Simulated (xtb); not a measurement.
xtb input (GFN2-xTB):

```bash
xtb mol.xyz --gfn 2 --sp --chrg 0 --uhf 1
```
mol.xyz:
```
17

C      2.61138497    -0.05887699    -0.61106675
C      1.11733448     0.23576107    -0.70929090
C      0.34880589    -0.24313114     0.52715723
C     -1.14013499     0.06111966     0.47848545
C     -1.68466437     0.90221094     1.32101023
C     -1.94258610    -0.65324190    -0.58009879
H      3.05303590     0.43353042     0.25851375
H      3.14395277     0.28985555    -1.49762114
H      2.79519689    -1.13142613    -0.51211410
H      0.71141918    -0.24069131    -1.60499484
H      0.95652133     1.31073020    -0.82994344
H      0.47711026    -1.32733283     0.63145101
H      0.78496400     0.21255132     1.41876687
H     -1.36009246     1.51821620     2.14552496
H     -3.00296136    -0.42494879    -0.49259445
H     -1.80837792    -1.73536810    -0.49262971
H     -1.61160771    -0.36816656    -1.58153778
```

End of the output:

```
Note: The following floating-point exceptions are signalling: IEEE_UNDERFLOW_FLAG IEEE_DENORMAL
normal termination of xtb
 q only:       -0.085       0.967       0.003       1.274      -0.036       0.082
  q+dip:       -2.250       1.106       1.071       1.822       1.612       1.180
   full:       -1.599       1.355       0.716       1.898       0.628       0.883

           -------------------------------------------------
          | TOTAL ENERGY              -18.329812153095 Eh   |
          | GRADIENT NORM               0.026541726806 Eh/α |
          | HOMO-LUMO GAP               3.518801889335 eV   |
           -------------------------------------------------

------------------------------------------------------------------------
------------------------------------------------------------------------
 total:
 SCF:
```
